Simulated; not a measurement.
The multiplicity was assumed; other spin states weren't computed. The geometry has C3v symmetry (within 0.05 Å) and had no frequency check at the DFT level, so a distortion to lower symmetry isn't ruled out.

Species: B12 (quasi-planar) (charge 0, multiplicity 1).

All values below come from PBE0-D3(BJ)/def2-SVP. No frequencies were computed at this level.

Input:
```yaml
crystal:
  periodic: [false, false, false]
  atoms:
    - { symbol: B, position_ang: [-0.8168, -0.4659, 0.6522] }
    - { symbol: B, position_ang: [0.8575, -0.4667, 0.599] }
    - { symbol: B, position_ang: [0.0212, 0.982, 0.5953] }
    - { symbol: B, position_ang: [-2.2886, -0.4396, -0.1496] }
    - { symbol: B, position_ang: [-1.8176, 1.0396, -0.1269] }
    - { symbol: B, position_ang: [-0.7751, 2.1844, -0.2483] }
    - { symbol: B, position_ang: [0.7555, 2.1858, -0.303] }
    - { symbol: B, position_ang: [1.8009, 1.0397, -0.2436] }
    - { symbol: B, position_ang: [2.2748, -0.4379, -0.2934] }
    - { symbol: B, position_ang: [1.5093, -1.7634, -0.2356] }
    - { symbol: B, position_ang: [-0.0025, -2.0945, -0.1124] }
    - { symbol: B, position_ang: [-1.5187, -1.7636, -0.1338] }
basis:
  gaussian: { orbitals: def2-svp }
hamiltonian:
  xc: pbe0
  dispersion: d3bj
relax:
  max_steps: 150
  f_tol: 0.02
scf:
  lower_state_search: light
```

Output:

```
Functional definition: PBE0
1974 factors; integrals over basis functions are off by at most 3.1e-4 eV
mean field evaluation 1: about -8081.1323 eV, gradient 5.1e1 eV
mean field evaluation 2: about -8076.6642 eV, gradient 6.5e1 eV
mean field evaluation 4: about -8089.9398 eV, gradient 5.3e0 eV
mean field evaluation 8: about -8090.4569 eV, gradient 9.5e-1 eV
mean field evaluation 16: about -8090.4604 eV, gradient 9.9e-4 eV
mean field -8090.46037629 eV, -297.3189349176 hartree, gradient 8.1e-5 eV, S^2 0.000000; 0 other end points of the search recorded, 0 dependent functions left out
reference -8090.46040471 eV, -297.3189359620 hartree; 30, 30 occupied and 138, 138 virtual orbitals, 1974 factors
relax step   1: F+E_penalty+E_count = -8090.92526122 eV  Δ(F+E_penalty+E_count) = +0.000e0 eV  max|allowed force component| = 1.379e0 eV/Å  Δτ_max = 0.0000 Å  (33 SCF iters, accepted)
these checks for a lower state are left out or cut short: starts, cluster_reference, orbital_swaps, neighbouring_geometries, increment
1974 factors; integrals over basis functions are off by at most 3.8e-4 eV
mean field -8091.06914010 eV, -297.3413065750 hartree, gradient 3.9e-5 eV, S^2 0.000000; 0 other end points of the search recorded, 0 dependent functions left out
reference -8091.06916847 eV, -297.3413076177 hartree; 30, 30 occupied and 138, 138 virtual orbitals, 1974 factors
relax step   2: F+E_penalty+E_count = -8091.52772254 eV  Δ(F+E_penalty+E_count) = -6.025e-1 eV  max|allowed force component| = 8.268e-1 eV/Å  Δτ_max = 0.0671 Å  (36 SCF iters, accepted)
these checks for a lower state are left out or cut short: starts, cluster_reference, orbital_swaps, neighbouring_geometries, increment
1974 factors; integrals over basis functions are off by at most 5.3e-4 eV
mean field evaluation 32: about -8091.3407 eV, gradient 6.0e-3 eV
mean field -8091.34073290 eV, -297.3512874262 hartree, gradient 2.7e-5 eV, S^2 0.000000; 0 other end points of the search recorded, 0 dependent functions left out
reference -8091.34076150 eV, -297.3512884772 hartree; 30, 30 occupied and 138, 138 virtual orbitals, 1974 factors
relax step   3: F+E_penalty+E_count = -8091.78787975 eV  Δ(F+E_penalty+E_count) = -2.602e-1 eV  max|allowed force component| = 9.881e-1 eV/Å  Δτ_max = 0.1539 Å  (41 SCF iters, accepted)
these checks for a lower state are left out or cut short: starts, cluster_reference, orbital_swaps, neighbouring_geometries, increment
1974 factors; integrals over basis functions are off by at most 4.3e-4 eV
mean field -8091.46452734 eV, -297.3558367880 hartree, gradient 3.4e-5 eV, S^2 0.000000; 0 other end points of the search recorded, 0 dependent functions left out
reference -8091.46455580 eV, -297.3558378340 hartree; 30, 30 occupied and 138, 138 virtual orbitals, 1974 factors
relax step   4: F+E_penalty+E_count = -8091.91330870 eV  Δ(F+E_penalty+E_count) = -1.254e-1 eV  max|allowed force component| = 4.901e-1 eV/Å  Δτ_max = 0.0441 Å  (36 SCF iters, accepted)
these checks for a lower state are left out or cut short: starts, cluster_reference, orbital_swaps, neighbouring_geometries, increment
1974 factors; integrals over basis functions are off by at most 4.5e-4 eV
mean field -8091.49028119 eV, -297.3567832245 hartree, gradient 2.8e-5 eV, S^2 0.000000; 0 other end points of the search recorded, 0 dependent functions left out
reference -8091.49030961 eV, -297.3567842691 hartree; 30, 30 occupied and 138, 138 virtual orbitals, 1974 factors
relax step   5: F+E_penalty+E_count = -8091.93803150 eV  Δ(F+E_penalty+E_count) = -2.472e-2 eV  max|allowed force component| = 1.396e-1 eV/Å  Δτ_max = 0.0278 Å  (37 SCF iters, accepted)
these checks for a lower state are left out or cut short: starts, cluster_reference, orbital_swaps, neighbouring_geometries, increment
1974 factors; integrals over basis functions are off by at most 4.6e-4 eV
mean field -8091.48088602 eV, -297.3564379583 hartree, gradient 2.8e-5 eV, S^2 0.000000; 0 other end points of the search recorded, 0 dependent functions left out
reference -8091.48091439 eV, -297.3564390012 hartree; 30, 30 occupied and 138, 138 virtual orbitals, 1974 factors
relax step   6: F+E_penalty+E_count = -8091.92902644 eV  Δ(F+E_penalty+E_count) = +9.005e-3 eV  max|allowed force component| = 2.298e-1 eV/Å  Δτ_max = 0.0356 Å  (37 SCF iters, rejected (line search))
these checks for a lower state are left out or cut short: starts, cluster_reference, orbital_swaps, neighbouring_geometries, increment
1974 factors; integrals over basis functions are off by at most 4.6e-4 eV
mean field -8091.49714370 eV, -297.3570354174 hartree, gradient 2.7e-5 eV, S^2 0.000000; 0 other end points of the search recorded, 0 dependent functions left out
reference -8091.49717211 eV, -297.3570364614 hartree; 30, 30 occupied and 138, 138 virtual orbitals, 1974 factors
relax step   7: F+E_penalty+E_count = -8091.94442824 eV  Δ(F+E_penalty+E_count) = -6.397e-3 eV  max|allowed force component| = 3.030e-2 eV/Å  Δτ_max = 0.0177 Å  (38 SCF iters, accepted)
these checks for a lower state are left out or cut short: starts, cluster_reference, orbital_swaps, neighbouring_geometries, increment
1974 factors; integrals over basis functions are off by at most 4.6e-4 eV
mean field evaluation 64: about -8091.0598 eV, gradient 6.3e-3 eV
mean field -8091.49798312 eV, -297.3570662654 hartree, gradient 2.7e-5 eV, S^2 0.000000; 0 other end points of the search recorded, 0 dependent functions left out
reference -8091.49801154 eV, -297.3570673096 hartree; 30, 30 occupied and 138, 138 virtual orbitals, 1974 factors
relax step   8: F+E_penalty+E_count = -8091.94501391 eV  Δ(F+E_penalty+E_count) = -5.857e-4 eV  max|allowed force component| = 8.570e-3 eV/Å  Δτ_max = 0.0108 Å  (38 SCF iters, accepted)
1974 factors; integrals over basis functions are off by at most 4.6e-4 eV
mean field -8091.49798312 eV, -297.3570662654 hartree, gradient 2.6e-5 eV, S^2 0.000000; 1 other end points of the search recorded, 0 dependent functions left out
reference -8091.49801154 eV, -297.3570673096 hartree; 30, 30 occupied and 138, 138 virtual orbitals, 1974 factors
Total energy: -8091.94504233 eV, -297.3734953882 hartree
Atom 0 at    -0.833163    -0.480154     0.419129 Å, force     0.003101     0.001516    -0.000265 eV/Å
Atom 1 at     0.858846    -0.479481     0.364348 Å, force    -0.002818     0.001318     0.000322 eV/Å
Atom 2 at     0.011191     0.986005     0.358324 Å, force     0.000525    -0.006002    -0.000135 eV/Å
Atom 3 at    -2.404162    -0.485221    -0.081200 Å, force     0.005786     0.004186     0.000614 eV/Å
Atom 4 at    -1.756799     1.011556    -0.006055 Å, force    -0.008570     0.003387    -0.003089 eV/Å
Atom 5 at    -0.791705     2.314058    -0.198287 Å, force    -0.004047    -0.005003     0.001761 eV/Å
Atom 6 at     0.775358     2.314560    -0.249250 Å, force     0.003791    -0.004052     0.001525 eV/Å
Atom 7 at     1.751938     1.012898    -0.120023 Å, force     0.007352     0.002597    -0.002461 eV/Å
Atom 8 at     2.394247    -0.483386    -0.236355 Å, force    -0.005698     0.002295     0.000472 eV/Å
Atom 9 at     1.611975    -1.841236    -0.180326 Å, force    -0.002120     0.003311     0.000524 eV/Å
Atom 10 at     0.000968    -2.027331     0.005751 Å, force     0.000198    -0.005144    -0.000096 eV/Å
Atom 11 at    -1.618795    -1.842369    -0.076157 Å, force     0.002500     0.001590     0.000827 eV/Å
Dipole moment:     0.013524     0.009468     0.416881 e Å
```

Cost: about 4 core-minutes (a rough figure).
